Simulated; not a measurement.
`[F][Sn][Cl]` + CH₃SH → `C[S][Sn][F]` + HCl  (ligand exchange at the Sn–Cl bond)

Calculated with an electronic-structure code (gas phase, PBE0-D4/def2-TZVP geometries, no zero-point term in ΔE). CCSD(T)/CBS adds triple-zeta CCSD(T) − MP2 to the extrapolated MP2 energy (def2 sets, frozen cores). This one scheme is used for every species. Functionals use def2-TZVPP. Elements past krypton have def2 core potentials. For Sn outer-core shells are correlated without core-valence functions, which leaves a few kJ/mol of doubt a bond. One conformer a species, not always the lowest.

| level | ΔE (kJ/mol) |
| --- | --- |
| PBE0 | 36.0 |
| LC-ωPBE | 42.5 |

Problem. What does CCSD(T)/CBS give? (An estimate is asked.)

Solution. The program gave: +33.7 kJ/mol. The listed levels differ from it by 2.3, 8.8 kJ/mol.

Largest T1 diagnostic among the species: 0.016.

Leaving LDA and LC-ωPBE aside and taking each functional with its dispersion term where it has one, the values, not all of them listed here, spread over 12.8 kJ/mol, from PBE-D4 to ωB97X-V. LDA lies −10.6 kJ/mol from PBE without D4. The D4 term adds −6.9 kJ/mol with B3LYP and −3.8 kJ/mol with PBE0; it sums over pairs of atoms, weighted by their polarisabilities, and B3LYP, whose exchange is more repulsive, gets the larger term. From PBE to PBE0 (25 % exact exchange), in def2-TZVPP and without D4, ΔE moves by +3.4 kJ/mol.

B3LYP here is the variant with VWN-RPA as its local correlation; programs differ in this.

CCSD(T)/CBS has its own doubt, a few kJ/mol and more with outer-core shells, so smaller differences from it don't rank the levels.

Wall-clock times of runs on species here (2 to 7 atoms): LC-wPBE/def2-TZVPP single point, 0.4 s on 4 threads; PBE0-D4/def2-TZVPP single point (4 runs), 0.2 to 3.9 s each on 2 to 4 threads; CCSD(T)/def2-TZVPP single point (4 runs), 0.25 s to 2.5 min each on 2 to 4 threads; PBE0-D4/def2-TZVP vibrational analysis (4 runs), 1.5 s to 2.3 min each on 2 to 4 threads. The processor was Intel Xeon 6975P-C (where recorded). Some hosts were shared, so the times are rough. The program was a development build.
